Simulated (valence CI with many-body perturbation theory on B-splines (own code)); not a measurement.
# Db66+: key properties

Calculated by relativistic CI+MBPT: three valence electrons over a frozen Dirac-Fock core [Kr], radial functions for each j: 9 s, 9 p, 10 d, 8 f, 5 g, 3 h, 1 i, with the one-electron correlation potential Σ1, the two-electron term Σ2, the three-electron term Σ3, Breit, model QED; selected CI, second order for the rest (own B-spline code, finite nucleus).

The last digits are not significant, and no measured levels were compared; by estimate large intervals hold to a few tenths of a per cent, small ones and those within an open d or f shell to about a per cent. The list stops below the first excitations out of the core. Only levels of the ground parity were solved; by the run's estimate the other parity begins above the list, which can be wrong where configurations are misplaced.

Levels are named by their leading jj configuration (3d3/2^4 stands for four electrons in 3d with j = 3/2), which in mixed levels can hold well under half, so a name can repeat and another be missing.

Rates and lifetimes use the calculated energies. Strong lines usually hold to 10 to 20 %, long lifetimes can be off by a factor of two.

Problem. What is the ground level?

Solution. (4d3/2^3) J=3/2, composition 43 % 4d³ ²D + 38 % 4d³ ⁴F + 13 % 4d³ ²P, g = 0.761.

Problem. How well does LS coupling describe the low levels?

Solution. Among the lowest 8 levels the leading LS term, summed over configurations, holds 55 % on average. For single configurations the figures are 55 % in LS and 100 % in jj coupling. Terms mix most in the J = 3/2 level at 916140 cm⁻¹, where the leading one holds 38 %.

Problem. What is the ionisation energy?

Solution. 4711 eV; NIST lists 4710 ± 40 eV (theoretical).

Run time: the run behind this took 47 s (wall time) on one thread of Arm Neoverse V2. The host was shared with other jobs.
